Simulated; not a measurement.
Compare A (`CC#[N+][AlH3-]`) with its isomer B (`[NH2][Al]1[CH2][CH2]1`).

Computed with an electronic-structure code on PBE0-D4/def2-TZVP structures; ΔE is electronic, products minus reactants. CCSD(T)/CBS adds triple-zeta CCSD(T) − MP2 to the extrapolated MP2 energy (def2 sets, frozen cores). Functionals use def2-TZVPP. B3LYP here is the variant with VWN-RPA as its local correlation; programs differ in this. Each species was taken in one conformer, which may not be the lowest.

Task: Which isomer does CCSD(T)/CBS put lower? Give the gap. (An estimate is asked.)

Result: the program gave: B, by 2.8 kJ/mol.

Task: Give E(B) − E(A) in kJ/mol with B3LYP, CCSD(T)/def2-TZVPP, r2SCAN-D4, ωB97M-V, PBE0-D4, BLYP-D4, CCSD/def2-TZVPP. (An estimate is asked.)

Result: The calculation gave: B3LYP 12.2, CCSD(T)/def2-TZVPP 9.1, r2SCAN-D4 -11.1, ωB97M-V -6.8, PBE0-D4 -20.5, BLYP-D4 21.6, CCSD/def2-TZVPP 11.1. The order is the other way round with B3LYP, CCSD(T)/def2-TZVPP, BLYP-D4, CCSD/def2-TZVPP.

Task: Does the order hold for the free energy at 298.15 K (harmonic terms from PBE0-D4)? (Best estimate.)

Result: The calculation gave: No: G(B) − G(A) = +29.7 kJ/mol, for one conformer each. Modes under 60 cm⁻¹, often nearly free rotors, make the harmonic entropy too high.

Largest T1 diagnostic: 0.012.

From BLYP to BHLYP (50 % exact exchange), in def2-TZVPP and without D4, E(B) − E(A) moves by −11.5 kJ/mol. In def2-TZVPP, CCSD(T) changes the Hartree–Fock value by −51.1 kJ/mol (the triples alone add −2.0 kJ/mol) and MP2 changes it by −60.2 kJ/mol.

Wall times of runs on species here (10 atoms): BLYP-D4/def2-TZVPP single point (2 runs), 1.7 to 1.8 s each; r2SCAN-D4/def2-TZVPP single point (2 runs), 3.6 to 3.7 s each; PBE0-D4/def2-TZVP relaxation (2 runs), 15 to 17 s each; PBE0-D4/def2-TZVP vibrational analysis (2 runs), 1.7 to 1.8 min each. They ran on 2 threads of AMD EPYC 7R13 or Intel Xeon Platinum 8488C. The hosts were shared with other jobs. The program was a development build.
